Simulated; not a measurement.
Lr LXXVII, configuration [Ar] 3d9. All-electron calculation, scalar-relativistic Kohn-Sham, LB94 model potential, spin-polarised, spherical densities, finite nucleus; open shells are filled with parallel spins first (spin-orbit coupling, left out, can overturn this in heavy ions); Fermi nuclear charge, rms radius 5.95 fm (estimated from 0.836 A^(1/3) + 0.57 fm). Program: a radial shooting solver on a logarithmic mesh with Libxc functionals.

Radial electron density D(r) = 4 pi r^2 rho(r):

```
   r/bohr * D(r) (the largest magnitude, 201, reaches the edge; | marks zero)
 0.001585 |                 *
 0.001773 |                   *
 0.001967 |                     *
   0.0022 |                        *
 0.002442 |                          *
 0.002709 |                            *
  0.00303 |                               *
 0.003362 |                                 *
 0.003761 |                                   *
 0.004173 |                                     *
  0.00463 |                                       *
 0.005179 |                                        *
 0.005747 |                                         *
 0.006428 |                                         *
 0.007132 |                                         *
 0.007914 |                                         *
 0.008852 |                                        *
 0.009822 |                                      *
  0.01099 |                                     *
  0.01219 |                                    *
  0.01353 |                                   *
  0.01513 |                                   *
  0.01679 |                                    *
  0.01863 |                                     *
  0.02083 |                                        *
  0.02312 |                                           *
  0.02586 |                                               *
  0.02869 |                                                   *
  0.03184 |                                                     *
  0.03561 |                                                      *
  0.03951 |                                                     *
   0.0442 |                                                  *
  0.04904 |                                              *
  0.05441 |                                          *
  0.06086 |                                       *
  0.06753 |                                      *
  0.07554 |                                      *
  0.08382 |                                        *
    0.093 |                                           *
    0.104 |                                            *
   0.1154 |                                           *
   0.1291 |                                      *
   0.1433 |                               *
    0.159 |                       *
   0.1778 |               *
   0.1973 |        *
   0.2207 |    *
   0.2448 | *
   0.2717 |*
   0.3039 *
   0.3372 *
   0.3771 *
   0.4185 *
```

D(r) has 3 maxima, at r = 0.00664, 0.0356, 0.104 bohr, and minima at 0.0147, 0.0692 bohr, inside which lie 1.83, 10.99 electrons.

Timing: the calculation behind this took 0.2 s of wall time on one thread (processor not recorded).
